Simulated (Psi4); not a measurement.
Br4Ta, charge -1, singlet, geometry from GFN2-xTB of the parent state (such geometries of metal compounds can be far from the true shape) (the multiplicity is a formal guess) (core potentials on Ta) (a gas-phase anion, which may not be bound at this level); HF/def2-SVP in Psi4.

Psi4 was given this input:
```
memory 2 GB

molecule {
-1 1
  Ta    0.00000000   -0.00000000   -0.00000000
  Br    1.62221601   -0.61570459   -1.73030567
  Br    0.20685615    0.40189462    2.40838657
  Br   -0.51326511    2.28018659   -0.73616754
  Br   -1.31580705   -2.06637663    0.05808664
}

set basis def2-svp

energy('scf')
print_variables()
```

Write the output that Psi4 gives for this input, abridged.


```
   => Loading Basis Set <=

    Name: DEF2-SVP
    Role: ORBITAL
    Keyword: BASIS

    !!!  WARNING: ECP capability is in beta. Please check occupations closely.  !!!

         ---------------------------------------------------------
                                   SCF
               by Justin Turney, Rob Parrish, Andy Simmonett
                          and Daniel G. A. Smith
                              RHF Reference
         ---------------------------------------------------------

  ==> Geometry <==

    Molecular point group: c1
    Full point group: C1

    Geometry (in Angstrom), charge = -1, multiplicity = 1:

       Center              X                  Y                   Z               Mass
    ------------   -----------------  -----------------  -----------------  -----------------
         TA           0.000000000000     0.000000001589     0.000000000000   180.947995800000
         BR           1.622216010000    -0.615704588411    -1.730305670000    78.918337600000
         BR           0.206856150000     0.401894621589     2.408386570000    78.918337600000
         BR          -0.513265110000     2.280186591589    -0.736167540000    78.918337600000
         BR          -1.315807050000    -2.066376628411     0.058086640000    78.918337600000

  Running in c1 symmetry.

  Rotational constants: A =      0.01533  B =      0.01533  C =      0.01059 [cm^-1]
  Rotational constants: A =    459.55689  B =    459.55689  C =    317.53139 [MHz]
  Nuclear repulsion = 1376.349183997945147

  Charge       = -1
  Multiplicity = 1
  Electrons    = 154
  Nalpha       = 77
  Nbeta        = 77

  ==> Algorithm <==

  SCF Algorithm Type is DF.
  DIIS enabled.
  MOM disabled.
  Fractional occupation disabled.
  Guess Type is SAD.
  Energy threshold   = 1.00e-06
  Density threshold  = 1.00e-06
  Integral threshold = 1.00e-12

  ==> Primary Basis <==

  Basis Set: DEF2-SVP
    Blend: DEF2-SVP
    Number of shells: 60
    Number of basis functions: 160
    Number of Cartesian functions: 177
    Spherical Harmonics?: true
    Max angular momentum: 3

  Core potential: DEF2-SVP
    Number of shells: 4
    Number of ECP primitives: 10
    Number of ECP core electrons: 60
    Max angular momentum: 3

   => Loading Basis Set <=

    Name: (DEF2-SVP AUX)
    Role: JKFIT
    Keyword: DF_BASIS_SCF

  ==> Integral Setup <==

  SCF_SUBTYPE=INCORE selected. In-core MEM_DF algorithm will be used.
  Using in-core AOs.

  ==> MemDFJK: Density-Fitted J/K Matrices <==

    J tasked:                   Yes
    K tasked:                   Yes
    wK tasked:                   No
    Algorithm:                 Core
    Schwarz Cutoff:           1E-12
    Mask sparsity (%):      17.9688
    Fitting Condition:        1E-10

   => Auxiliary Basis Set <=

  Basis Set: (DEF2-SVP AUX)
    Blend: DEF2-UNIVERSAL-JKFIT
    Number of shells: 285
    Number of basis functions: 1291
    Number of Cartesian functions: 1825
    Spherical Harmonics?: true
    Max angular momentum: 6

  Minimum eigenvalue in the overlap matrix is 7.3094874889E-03.
  Reciprocal condition number of the overlap matrix is 1.7994910206E-03.
    Using symmetric orthogonalization.

  ==> Pre-Iterations <==

  SCF Guess: Superposition of Atomic Densities via on-the-fly atomic UHF (no occupation information).

   -------------------------
    Irrep   Nso     Nmo
   -------------------------
     A        160     160
   -------------------------
    Total     160     160
   -------------------------

  ==> Iterations <==

                           Total Energy        Delta E     RMS |[F,P]|

   @DF-RHF iter SAD: -10337.64431075852917   -1.03376e+04   0.00000e+00
   @DF-RHF iter   1: -10344.09489631705037   -6.45059e+00   1.38327e-02 ADIIS/DIIS
   @DF-RHF iter   2: -10344.67505076696216   -5.80154e-01   8.35293e-03 ADIIS/DIIS
   @DF-RHF iter   3: -10345.03746655153191   -3.62416e-01   1.05940e-03 ADIIS/DIIS
   @DF-RHF iter   4: -10345.05597300158843   -1.85065e-02   2.22345e-04 ADIIS/DIIS
   @DF-RHF iter   5: -10345.05948186128808   -3.50886e-03   1.39841e-04 ADIIS/DIIS
   @DF-RHF iter   6: -10345.06295210357166   -3.47024e-03   1.00021e-04 ADIIS/DIIS
   @DF-RHF iter   7: -10345.06597551648338   -3.02341e-03   5.91887e-05 DIIS
   @DF-RHF iter   8: -10345.06694393957332   -9.68423e-04   3.96741e-05 DIIS
   @DF-RHF iter   9: -10345.06737060189880   -4.26662e-04   3.15958e-05 DIIS
   @DF-RHF iter  10: -10345.06766512275499   -2.94521e-04   2.49887e-05 DIIS
   @DF-RHF iter  11: -10345.06806180117201   -3.96678e-04   1.32507e-05 DIIS
   @DF-RHF iter  12: -10345.06813690852687   -7.51074e-05   9.67135e-06 DIIS
   @DF-RHF iter  13: -10345.06816486368552   -2.79552e-05   8.83491e-06 DIIS
   @DF-RHF iter  14: -10345.06818229144119   -1.74278e-05   8.46654e-06 DIIS
   @DF-RHF iter  15: -10345.06821510046939   -3.28090e-05   7.86158e-06 DIIS
   @DF-RHF iter  16: -10345.06833494655257   -1.19846e-04   5.95339e-06 DIIS
   @DF-RHF iter  17: -10345.06837209585865   -3.71493e-05   4.95580e-06 DIIS
   @DF-RHF iter  18: -10345.06838715300546   -1.50571e-05   3.73542e-06 DIIS
   @DF-RHF iter  19: -10345.06841083443578   -2.36814e-05   3.15468e-06 DIIS
   @DF-RHF iter  20: -10345.06841306976276   -2.23533e-06   1.17414e-06 DIIS
   @DF-RHF iter  21: -10345.06841365736000   -5.87597e-07   1.20424e-06 DIIS
   @DF-RHF iter  22: -10345.06841376328157   -1.05922e-07   3.68789e-07 DIIS
  Energy and wave function converged.

  ==> Post-Iterations <==

    Orbital Energies [Eh]
    ---------------------

    Doubly Occupied:

       1A   -489.805357     2A   -489.805349     3A   -489.805329
       4A   -489.805307     5A    -64.974461     6A    -64.974455
       7A    -64.974434     8A    -64.974413     9A    -58.345712
      10A    -58.345703    11A    -58.345682    12A    -58.345661
      13A    -58.345493    14A    -58.345485    15A    -58.345465
      16A    -58.345444    17A    -58.345396    18A    -58.345390
      19A    -58.345367    20A    -58.345347    21A     -9.666063
      22A     -9.666059    23A     -9.666039    24A     -9.666018
      25A     -7.279267    26A     -7.279264    27A     -7.279244
      28A     -7.279223    29A     -7.276300    30A     -7.276296
      31A     -7.276277    32A     -7.276256    33A     -7.275782
      34A     -7.275778    35A     -7.275758    36A     -7.275737
      37A     -3.046769    38A     -3.020391    39A     -3.020378
      40A     -3.020357    41A     -3.020070    42A     -3.019384
      43A     -3.019380    44A     -3.019360    45A     -3.019340
      46A     -3.018918    47A     -3.018915    48A     -3.018894
      49A     -3.018873    50A     -3.016372    51A     -3.016368
      52A     -3.016357    53A     -3.016354    54A     -3.016347
      55A     -3.016334    56A     -3.016326    57A     -3.016312
      58A     -1.636889    59A     -1.636875    60A     -1.610938
      61A     -0.853388    62A     -0.836076    63A     -0.832680
      64A     -0.832669    65A     -0.366402    66A     -0.336492
      67A     -0.317215    68A     -0.307221    69A     -0.307210
      70A     -0.293794    71A     -0.293790    72A     -0.292477
      73A     -0.283375    74A     -0.255318    75A     -0.255316
      76A     -0.246009    77A     -0.103214

    Virtual:

      78A      0.219961    79A      0.242318    80A      0.243960
      81A      0.243985    82A      0.250731    83A      0.298840
      84A      0.303433    85A      0.303438    86A      0.412536
      87A      0.464260    88A      0.507974    89A      0.507987
      90A      0.518559    91A      0.591822    92A      0.719286
      93A      0.719300    94A      0.740790    95A      0.780196
      96A      0.780201    97A      0.809960    98A      0.810000
      99A      0.824986   100A      0.830974   101A      0.830978
     102A      0.859664   103A      0.859673   104A      0.860056
     105A      0.881106   106A      0.889388   107A      0.889545
     108A      0.892472   109A      0.892475   110A      0.909071
     111A      0.943715   112A      0.951742   113A      0.967097
     114A      0.967098   115A      0.990763   116A      1.005992
     117A      1.005998   118A      1.055410   119A      1.066859
     120A      1.066862   121A      1.090208   122A      1.166373
     123A      1.166376   124A      1.181479   125A      1.195868
     126A      1.349695   127A      1.384144   128A      1.406564
     129A      1.409962   130A      1.425148   131A      1.425153
     132A      1.467722   133A      1.467732   134A      1.600048
     135A      1.616780   136A      1.854432   137A      1.854446
     138A      1.946930   139A      4.058123   140A      4.061343
     141A      4.061350   142A      4.063390   143A      4.064577
     144A      4.077977   145A      4.077982   146A      4.085145
     147A      4.110275   148A      4.127242   149A      4.127248
     150A      4.158508   151A      4.169993   152A      4.176127
     153A      4.176133   154A      4.240067   155A      4.315712
     156A      4.315722   157A      4.319945   158A      4.396213
     159A     70.712053   160A    643.199916

    Final Occupation by Irrep:
              A
    DOCC [    77 ]
    NA   [    77 ]
    NB   [    77 ]

  @DF-RHF Final Energy: -10345.06841376328157

   => Energetics <=

    Nuclear Repulsion Energy =           1376.3491839979451470
    One-Electron Energy =              -17201.7079871416390233
    Two-Electron Energy =                5480.2903893804123072
    Total Energy =                     -10345.0684137632815691

Computation Completed

Properties will be evaluated at   0.000000,   0.000000,   0.000000 [a0]

Properties computed using the SCF density matrix

 Multipole Moments:

 ------------------------------------------------------------------------------------
     Multipole            Electronic (a.u.)      Nuclear  (a.u.)        Total (a.u.)
 ------------------------------------------------------------------------------------

 L = 1.  Multiply by 2.5417464519 to convert [e a0] to [Debye]
 Dipole X            :         -0.0000502           -0.0000000           -0.0000502
 Dipole Y            :         -0.0002703           -0.0000002           -0.0002705
 Dipole Z            :         -0.0004124            0.0000000           -0.0004124
 Magnitude           :                                                    0.0004958

 ------------------------------------------------------------------------------------

  Variable Map:
  ----------------------------------------------------------------------------
  "CURRENT ENERGY"           =>  -10345.068413763282
  "CURRENT REFERENCE ENERGY" =>  -10345.068413763282
  "DD SOLVATION ENERGY"      =>       0.000000000000
  "HF KINETIC ENERGY"        =>   10308.525463556529
  "HF POTENTIAL ENERGY"      =>  -20653.593877319810
  "HF TOTAL ENERGY"          =>  -10345.068413763282
  "HF VIRIAL RATIO"          =>       2.003544925056
  "NUCLEAR REPULSION ENERGY" =>    1376.349183997945
  "ONE-ELECTRON ENERGY"      =>  -17201.707987141639
  "PCM POLARIZATION ENERGY"  =>       0.000000000000
  "PE ENERGY"                =>       0.000000000000
  "SCF ITERATION ENERGY"     =>  -10345.068413763282
  "SCF ITERATIONS"           =>      22.000000000000
  "SCF TOTAL ENERGY"         =>  -10345.068413763282
  "TWO-ELECTRON ENERGY"      =>    5480.290389380412

  Array Variable Map:
  ----------------------------------------------------------------------------
  "CURRENT DIPOLE"           =>      -0.000050160223 ... -0.000412405864 1 by 3
  "SCF DIPOLE"               =>      -0.000050160223 ... -0.000412405864 1 by 3
  "SCF TOTAL ENERGIES"       =>  -10337.644310758529 ... -10345.068413763282 1 by 23
```
